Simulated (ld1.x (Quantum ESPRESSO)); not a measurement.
PBEsol RRKJ dataset for Pr (Z = 59), fully relativistic all-electron reference.

* Element: Pr (Z = 59)
* Generator: ld1.x (Quantum ESPRESSO) 7.5
* Type: norm-conserving RRKJ (Kleinman–Bylander form)
* Functional: PBEsol
* Relativity: fully relativistic
* Frozen core: [Kr] 4d10
* Valence charge: 13
* Reference configuration: 4f3 5s2 5p6 5d0 6s2 6p0
* Partial waves: 5s (bound): rc 1.40 bohr; 5p (bound): rc 3.05 bohr; 5d (bound, empty): rc 2.70 bohr; 4f (bound): rc 1.65 bohr
* Local potential: all-electron potential smoothed inside 2.90 bohr (lloc = -1)
* Core correction: a·sin(br)/r model core, default radius (core density twice the valence density)

Open shells are filled in proportion to 2j + 1 (rel_dist='average').

Occupied shells without a wave of their own: 6s. They enter only through the test configuration that unscreens the potential, and ld1.x also counts them in the model core charge.

All-electron outer shells of the reference configuration (PBEsol, scalar-relativistic, ld1.x):

```
shell  level (eV)  outermost node (bohr)  outermost maximum (bohr)
   4p     -214.97                   0.32                      0.60
   4d     -110.40                   0.30                      0.64
   5s      -39.05                   0.74                      1.35
   5p      -21.48                   0.79                      1.53
   6s       -3.48                   1.81                      3.85
   5d       -2.04                   0.91                      2.28
   4f       -1.28                      –                      0.69
   6p       -1.23                   2.18                      5.07
```

Question: Does the generator finish with these settings?

Answer: No. ld1.x (Quantum ESPRESSO) 7.5 stopped with "compute_chi: n is too large": the Bessel-function wave could not be built (negative determinant in compute_phi), and the routine for χ then failed on it.

Timing: the run behind this lasted 0.3 s of wall time on one thread (processor not recorded).
